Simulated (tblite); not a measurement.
Compound: C4H17NSi3.
Atom-mapped SMILES: `[CH3:1][C@@H:2]([SiH3:3])[Si@@:4]([CH3:5])([NH2:6])[CH2:7][SiH3:8]` (hydrogens: H9, H10, H11 on C1; H12 on C2; H13, H14, H15 on Si3; H16, H17, H18 on C5; H19, H20 on N6; H21, H22 on C7; H23, H24, H25 on Si8)

A start from a force field or distance geometry was refined with GFN2-xTB geometry optimisation, gas phase (tblite). Values at the start:

```json
{"coordinate": "C1–C2", "start": "1.498 Å"}
{"coordinate": "C1–H9", "start": "1.101 Å"}
{"coordinate": "C2–Si3", "start": "1.849 Å"}
{"coordinate": "C2–Si4", "start": "1.848 Å"}
{"coordinate": "C2–H12", "start": "1.101 Å"}
{"coordinate": "Si3–H13", "start": "1.490 Å"}
{"coordinate": "Si4–C5", "start": "1.862 Å"}
{"coordinate": "Si4–N6", "start": "1.808 Å"}
{"coordinate": "Si4–C7", "start": "1.874 Å"}
{"coordinate": "C5–H16", "start": "1.116 Å"}
{"coordinate": "N6–H19", "start": "1.058 Å"}
{"coordinate": "C7–Si8", "start": "1.864 Å"}
{"coordinate": "C7–H21", "start": "1.114 Å"}
{"coordinate": "C7–H22", "start": "1.105 Å"}
{"coordinate": "Si8–H23", "start": "1.458 Å"}
{"coordinate": "C1–C2–Si3", "start": "109.4°"}
{"coordinate": "C1–C2–Si4", "start": "108.3°"}
{"coordinate": "C2–Si4–C5", "start": "114.6°"}
{"coordinate": "C2–Si4–N6", "start": "113.0°"}
{"coordinate": "C2–Si4–C7", "start": "107.1°"}
{"coordinate": "Si4–C7–Si8", "start": "106.7°"}
{"coordinate": "C5–Si4–N6", "start": "109.1°"}
{"coordinate": "C5–Si4–C7", "start": "106.9°"}
```

**Question.** How do these coordinates change at the GFN2-xTB level?

**Answer.** 
```csv
coordinate,GFN2-xTB (Å or °),change
C2–Si4,1.922,+0.074
Si4–N6,1.735,-0.073
C2–Si3,1.901,+0.052
N6–H19,1.007,-0.051
Si4–C5,1.897,+0.035
Si4–C7,1.907,+0.033
C1–C2,1.530,+0.032
C5–H16,1.084,-0.032
C7–Si8,1.894,+0.030
C7–H21,1.089,-0.025
Si3–H13,1.468,-0.022
C7–H22,1.090,-0.015
C1–H9,1.089,-0.012
Si8–H23,1.468,+0.010
C2–H12,1.095,-0.006
Si4–C7–Si8,115.8,+9.1
C2–Si4–C5,109.9,-4.7
C5–Si4–C7,111.1,+4.2
C5–Si4–N6,105.6,-3.5
C2–Si4–C7,109.8,+2.7
C1–C2–Si4,110.8,+2.5
C2–Si4–N6,114.7,+1.7
C1–C2–Si3,110.5,+1.1
```

The energy falls by 79.1 kJ/mol over 205 L-BFGS steps, the largest force on an atom goes from 2.23 to 0.010 eV/Å, and the atoms move by 0.912 Å rms after alignment. Among the bonds, C2–Si4 and Si4–N6 change most and about equally (-0.073 to +0.074 Å). Bonds longer at the end by more than 0.005 Å: 8 of 24; shorter: 15. Among the dihedrals that turn most is C2–Si4–N6–H20, from 14° to 67°. Rotational constants go from 1486, 764.4, 685.5 to 1432, 724.7, 639.4 MHz.

Time: 4.3 s of wall time. Hardware: one thread of an Arm Neoverse N1 (shared host).

Its GFN2-xTB frequencies are all real (lowest 32 cm⁻¹). The numbers are those of one conformer. 3 starts were optimised and ended at 0.00, 0.32 and 0.47 kcal/mol (GFN2-xTB); the lowest of these is shown.

These are computed values.
